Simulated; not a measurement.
Values are calculated unless marked as measured or tabulated.
All-electron atom: the arsenic ion As20+ in [Ne] 3s1.5 3p1 4f0.5 (fractional occupations, a model configuration).

Code: a radial shooting solver on a logarithmic mesh with Libxc functionals. Model: Dirac Kohn-Sham, PBE, spin-unpolarised, spherical densities, finite nucleus; open shells fill j = l - 1/2 first; Fermi nuclear charge, rms radius 4.0968 fm.

Energy parts (hartree):
total: -2018.24950
kinetic: 2069.51855
electron-nucleus: -4419.08290
Hartree: 388.91949
exchange-correlation: -57.60464

Orbitals (lengths in bohr, moments of r in powers of bohr; <r^-3> diverges for s and p1/2):
| orbital | occ. | eigenvalue (hartree) | <r^2> | <r^-3> |
|---|---|---|---|---|
| 1s1/2 | 2 | -461.9800 | 0.002784 | - |
| 2s1/2 | 2 | -84.71024 | 0.04691 | - |
| 2p1/2 | 2 | -79.19104 | 0.03607 | - |
| 2p3/2 | 4 | -77.80812 | 0.03743 | 1094 |
| 3s1/2 | 1.5 | -31.31063 | 0.2861 | - |
| 3p1/2 | 1 | -29.48470 | 0.2727 | - |
| 3p3/2 | 0 | -29.17430 | 0.2787 | 247.4 |
| 3d3/2 | 0 | -26.51262 | 0.2246 | 37.73 |
| 3d5/2 | 0 | -26.44792 | 0.2261 | 36.76 |
| 4s1/2 | 0 | -16.05924 | 1.028 | - |
| 4f5/2 | 0.5 | -13.52563 | 0.7683 | 3.985 |
| 4f7/2 | 0 | -13.51723 | 0.7698 | 3.963 |

The highest occupied level is 4f5/2 at -368.05 eV. The configuration is held as typed, so some empty levels lie below it. The density falls to 0.001 e/bohr^3 at r = 1.61 bohr. Summed over all electrons, <r^2> = 1.407 bohr^2, which gives a Langevin (diamagnetic) susceptibility term of -1.11 x 10^-6 cm^3/mol. The electron density at the nucleus is 3.569e+04 e/bohr^3.

The calculation behind this took 0.08 s (wall time) on one thread (processor not recorded).
